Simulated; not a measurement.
Reactions of C₄H₇Ga, SMILES `C#C[CH2][GaH][CH3]`.

Computed with an electronic-structure code on PBE0-D4/def2-TZVP structures; ΔE is electronic, products minus reactants. CBS: MP2 limit from def2 TZ/QZ plus the TZ coupled-cluster correction, frozen cores. This one scheme is used for every species, atoms too. For atomizations the MP2-based limit and the directly extrapolated one differ by several kJ/mol either way, and by 10 to 25 for some Ge, Se and Sn compounds, so smaller differences from it don't rank the levels. DFT in def2-TZVPP. Open shells (•) are unrestricted, without spin–orbit coupling. Spin–orbit coupling would lower the free atoms: a little for C; clearly for Ga. Bonds to Ga, Se are less sure, by a few kJ/mol each and by 10 to 20 or more in all where they break to atoms, as the def2 sets lack core-valence functions. Scalar relativity is left out up to krypton. Each species was taken in one conformer, which may not be the lowest. Close contacts that the SMILES don't draw, and that count in the energies: S···Ga 2.84 Å in `[CH3][GaH][SiH2]S`; Cl···Ga 2.74 Å in `[CH3][GaH][CH2]Cl`; S···Ga 2.67 Å in `[CH3][GaH][CH2]S`.

```tsv
reaction	CCSD(T)/CBS(def2) (eV)
`C#C[CH2][GaH][CH3]` + `[SiH3]S` → `[CH3][GaH][SiH2]S` + `C#CC`	-0.18
`C#C[CH2][GaH][CH3]` + `SS` → `[CH3][GaH][S]S` + `C#CC`	?
`C#C[CH2][GaH][CH3]` + CH₃OH → `C#CCOC` + `[CH3][GaH2]`	?
`C#C[CH2][GaH][CH3]` + H₂Se → `C#CC[SeH]` + `[CH3][GaH2]`	0.60
`C#C[CH2][GaH][CH3]` → `C#[C][GaH][CH3]` + `[CH2]` (triplet)	4.23
`C#C[CH2][GaH][CH3]` → 4 C• + Ga• + 7 H•	47.36
`C#C[CH2][GaH][CH3]` + HCl → `[CH3][GaH][CH2]Cl` + `C#C`	0.54
`C#C[CH2][GaH][CH3]` + H₂S → `[CH3][GaH][CH2]S` + `C#C`	0.31
`C#C[CH2][GaH][CH3]` + `COCF` → `C#CCOCF` + `[CH3][GaH][CH3]`	?
`C#C[CH2][GaH][CH3]` + CH₃NH₂ → `C[NH][GaH][CH3]` + `C#CC`	-0.63
```

Fill in the missing values. (An estimate is asked.)

Computed: `C#C[CH2][GaH][CH3]` + `SS` → `[CH3][GaH][S]S` + `C#CC`: -1.10 eV; `C#C[CH2][GaH][CH3]` + CH₃OH → `C#CCOC` + `[CH3][GaH2]`: +0.88 eV; `C#C[CH2][GaH][CH3]` + `COCF` → `C#CCOCF` + `[CH3][GaH][CH3]`: +0.10 eV.

Largest T1 diagnostic: 0.013, for Ga•.

Wall times of runs on species here (2 to 12 atoms): PBE0-D4/def2-TZVPP single point (23 runs), 0.2 to 3.7 s each; PBE0-D4/def2-TZVP relaxation (23 runs), 0.6 to 78 s each; PBE0-D4/def2-TZVP vibrational analysis (19 runs), 1.5 s to 3.1 min each; CCSD(T)/def2-TZVPP single point (23 runs), 0.25 s to 4.3 min each. They ran on 2 to 4 threads of various AMD EPYC and Arm Neoverse processors (where recorded). Some hosts were shared, and the program was a development build.
